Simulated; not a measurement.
C4H8O2Si, SMILES `C#C[SiH](OC)OC`, relaxed with RKS PBE0-D4/def2-TZVP from a GFN2-xTB geometry. The force threshold is 0.005 eV/Å; the program also tests the step.

Charge 0, multiplicity 1.

Start:

```xyz
15

C    -0.111    0.609    2.698
C    -0.141    0.218    1.562
Si   -0.166   -0.363   -0.209
O    -0.817    0.730   -1.202
C    -2.104    1.247   -1.118
O     1.314   -0.453   -0.847
C     2.369   -1.213   -0.356
H    -0.091    0.950    3.694
H    -0.874   -1.648   -0.225
H    -2.850    0.462   -1.271
H    -2.280    1.703   -0.141
H    -2.217    2.004   -1.895
H     2.153   -2.281   -0.448
H     3.259   -0.975   -0.939
H     2.557   -0.989    0.697
```

```json
{"step": "1", "energy (eV)": "-16241.0994", "largest force (eV/Å)": "0.927", "largest move (Å)": "0.000"}
{"step": "2", "energy (eV)": "-16241.1586", "largest force (eV/Å)": "0.274", "largest move (Å)": "0.054"}
{"step": "3", "energy (eV)": "-16241.1745", "largest force (eV/Å)": "0.093", "largest move (Å)": "0.052"}
{"step": "4", "energy (eV)": "-16241.1765", "largest force (eV/Å)": "0.160", "largest move (Å)": "0.085"}
{"step": "5", "energy (eV)": "-16241.1781", "largest force (eV/Å)": "0.035", "largest move (Å)": "0.012"}
{"step": "6", "energy (eV)": "-16241.1784", "largest force (eV/Å)": "0.002", "largest move (Å)": "0.016"}
{"step": "7", "energy (eV)": "-16241.1785", "largest force (eV/Å)": "0.005", "largest move (Å)": "0.010"}
{"step": "8", "energy (eV)": "-16241.1785", "largest force (eV/Å)": "0.006", "largest move (Å)": "0.015"}
{"step": "9", "energy (eV)": "-16241.1785", "largest force (eV/Å)": "0.003", "largest move (Å)": "0.010"}
```

End:

```xyz
15

C    -0.109    0.581    2.590
C    -0.108    0.235    1.433
Si   -0.126   -0.321   -0.313
O    -0.844    0.786   -1.260
C    -2.155    1.264   -1.063
O     1.387   -0.456   -0.885
C     2.396   -1.236   -0.286
H    -0.108    0.890    3.610
H    -0.845   -1.619   -0.353
H    -2.893    0.458   -1.144
H    -2.263    1.743   -0.084
H    -2.364    2.003   -1.838
H     2.135   -2.301   -0.288
H     3.312   -1.104   -0.864
H     2.584   -0.923    0.746
```

Run time 39 s (2 threads of an AMD EPYC 7R13 on a shared host and a share of an NVIDIA H100 80 GB); peak host memory 0.92 GiB.
